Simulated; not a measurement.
The astatine ion At8+, configuration [Xe] 4f14 5d9 (the NIST ground configuration).

Calculated with a radial shooting solver on a logarithmic mesh with Libxc functionals: scalar-relativistic Kohn-Sham, B86b exchange with PBE correlation, spin-polarised, spherical densities, finite nucleus; open shells are filled with parallel spins first (spin-orbit coupling, left out, can overturn this in heavy ions); Fermi nuclear charge, rms radius 5.5391 fm.

Energy parts (Ry):
total: -45690.8142
kinetic: 52165.4861
electron-nucleus: -113834.6112
Hartree: 16796.2246
exchange-correlation: -817.9137

Orbitals (lengths in bohr, moments of r in powers of bohr; <r^-3> diverges for s and p1/2):
| orbital | occ. | eigenvalue (Ry) | <r^4> | <r^-3> |
|---|---|---|---|---|
| 1s up | 1 | -7054.091 | 2.954e-07 | - |
| 1s down | 1 | -7054.091 | 2.954e-07 | - |
| 2s up | 1 | -1285.604 | 0.00004197 | - |
| 2s down | 1 | -1285.593 | 0.00004197 | - |
| 2p up | 3 | -1095.081 | 0.00003569 | 34180 |
| 2p down | 3 | -1095.073 | 0.00003569 | 34180 |
| 3s up | 1 | -319.7830 | 0.001495 | - |
| 3s down | 1 | -319.7786 | 0.001495 | - |
| 3p up | 3 | -265.6977 | 0.001697 | 8040 |
| 3p down | 3 | -265.6929 | 0.001697 | 8040 |
| 3d up | 5 | -212.9376 | 0.001304 | 952.8 |
| 3d down | 5 | -212.9296 | 0.001303 | 952.7 |
| 4s up | 1 | -81.45244 | 0.03179 | - |
| 4s down | 1 | -81.44234 | 0.03179 | - |
| 4p up | 3 | -63.72480 | 0.04299 | 2020 |
| 4p down | 3 | -63.71549 | 0.04297 | 2020 |
| 4d up | 5 | -43.94892 | 0.05632 | 213.9 |
| 4d down | 5 | -43.93806 | 0.05627 | 213.9 |
| 4f up | 7 | -22.31571 | 0.07967 | 45.13 |
| 4f down | 7 | -22.30272 | 0.07939 | 45.15 |
| 5s up | 1 | -21.58649 | 0.6667 | - |
| 5s down | 1 | -21.53093 | 0.6650 | - |
| 5p up | 3 | -16.41203 | 1.097 | 420.5 |
| 5p down | 3 | -16.34733 | 1.096 | 421.7 |
| 5d up | 5 | -10.54275 | 2.433 | 34.50 |
| 5d down | 4 | -10.47457 | 2.447 | 34.51 |

The highest occupied level is 5d down at -142.51 eV. For comparison, the ionisation energy in NIST's Atomic Spectra Database is 149 eV (theoretical). In exact Kohn-Sham theory the highest level is minus the ionisation energy, but local and semilocal functionals leave it too shallow, through self-interaction and a potential that decays too fast; potentials with the right tail come closer. The spin density at the nucleus is -9.97 e/bohr^3 (1s -0.19, 2s -1.99, 3s 0.09, 4s 2.18, 5s -10.05). Summed over all electrons, <r^2> = 24.76 bohr^2, which gives a Langevin (diamagnetic) susceptibility term of -19.6 x 10^-6 cm^3/mol. Spin moment in Bohr magnetons: 1. The density falls to 0.001 e/bohr^3 at r = 2.49 bohr.

The run behind this took 0.3 s on one thread (processor not recorded).
